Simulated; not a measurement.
Bonds to the group Y in Y-Sb(OH)2. Gas-phase values, no solvent. Each species was relaxed from one start; no search for lower structures was made at this level. In the def2 sets, heavy atoms carry core potentials. Strings in code marks are SMILES.

A: Y = 2,2,2-trifluoroethyl
B: Y = isopropyl (`C[CH](C)[Sb]([OH])[OH]`)
C: Y = ethyl
D: Y = but-3-enyl (`C([CH2][Sb]([OH])[OH])C=C`)
E: Y = allyl (`C=C[CH2][Sb]([OH])[OH]`)
F: Y = tert-butyl (`C[C](C)(C)[Sb]([OH])[OH]`)

Problem. Put the candidates in order of HOMO–LUMO gap, lowest first, for CAM-B3LYP-D3(BJ)/def2-TZVP // B3LYP-D3(BJ)/def2-SVP.

Solution. E (7.88 eV), F (8.19 eV), B (8.31 eV), D (8.38 eV), C (8.49 eV), A (9.04 eV)
